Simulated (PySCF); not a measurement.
Species: C₃H₇ClSi.
Numbering: `[CH2:1]=[CH:2][SiH2:3][CH2:4][Cl:5]` (hydrogens: H6, H7 on C1; H8 on C2; H9, H10 on Si3; H11, H12 on C4)

Cartesian coordinates in Å at the PBE0-D3(BJ)/def2-SVP level; atoms count from 1:
```xyz
12
C3H7ClSi angstrom
C      0.7867    0.3101    2.2078
C      2.0293    0.6733    2.5456
Si     3.3736    1.0298    1.3031
C      4.9028   -0.0217    1.6940
Cl     5.4863    0.3842    3.3423
H      0.4818    0.2029    1.1606
H      0.0153    0.1031    2.9584
H      2.2805    0.7614    3.6107
H      2.8844    0.6900   -0.0713
H      3.7953    2.4627    1.3386
H      5.7268    0.1642    0.9897
H      4.6716   -1.0968    1.6771
```

The closed-shell ground state was solved at several levels (PySCF, density fitting, gas phase, non-relativistic).

| level | basis functions | HOMO (eV) | LUMO (eV) | gap (eV) | dipole (D) |
| --- | --- | --- | --- | --- | --- |
| PBE0/6-31G* | 92 | -7.72 | -0.26 | 7.46 | 1.85 |
| PBE0/cc-pVDZ | 113 | -7.77 | -0.39 | 7.38 | 1.66 |
| PBE0/pcSseg-0 | 67 | -7.97 | -0.44 | 7.53 | 2.14 |
| PBE0/def2-SVP | 113 | -7.77 | -0.44 | 7.33 | 1.58 |
| PBE0/6-311+G(2d,p) | 193 | -7.90 | -0.72 | 7.18 | 1.70 |
| PBE0/cc-pVTZ | 256 | -7.86 | -0.59 | 7.27 | 1.66 |
| PBE0/aug-cc-pVDZ | 186 | -7.88 | -0.69 | 7.19 | 1.70 |
| PBE0/IGLO-III | 263 | -7.84 | -0.67 | 7.17 | 1.50 |
| B3LYP/6-31G* | 92 | -7.44 | -0.42 | 7.02 | 1.80 |

Question: What might PBE0/def2-TZVP (209 basis functions) give for the same quantities?

Answer: HOMO -7.87 eV, LUMO -0.65 eV, gap 7.22 eV, dipole 1.64 D.

Question: Over all these levels, which gives the widest orbital gap and which the narrowest?

Answer: PBE0/pcSseg-0 (global hybrid, 25 % exact exchange) has the widest, 7.53 eV, and B3LYP/6-31G* (global hybrid, 20 % exact exchange) the narrowest, 7.02 eV. Functional and basis both differ between the two, so the spread mixes both effects.

Question: How much does the basis alone move the frontier levels among the 9 PBE0 rows (the withheld one included)?

Answer: The HOMO by 0.25 eV and the LUMO by 0.46 eV. By rising basis size (HOMO, LUMO in eV): pcSseg-0 -7.97, -0.44; 6-31G* -7.72, -0.26; cc-pVDZ -7.77, -0.39; def2-SVP -7.77, -0.44; aug-cc-pVDZ -7.88, -0.69; 6-311+G(2d,p) -7.90, -0.72; def2-TZVP -7.87, -0.65; cc-pVTZ -7.86, -0.59; IGLO-III -7.84, -0.67.

Question: How far do the dipole and the HOMO energy spread over the levels?

Answer: The dipole runs from 1.50 to 2.14 D (mean 1.72 D) and the HOMO from -7.97 to -7.44 eV.

One conformer stands for the species.

Run times: 10 timed runs behind this (inputs of 12 atoms) needed 4.7 to 32 s of wall time each (median 14 s), on one thread of Arm Neoverse V2. Of these: PBE0/pcSseg-0 NMR shielding, 4.7 s; PBE0/def2-SVP NMR shielding, 8 s; PBE0/cc-pVDZ NMR shielding, 9.2 s; PBE0/6-311+G(2d,p) NMR shielding, 18 s; PBE0/def2-TZVP NMR shielding, 22 s; PBE0/cc-pVTZ NMR shielding, 32 s. Each time covers all that its run computed. The hosts were shared with other jobs, which can slow a run.
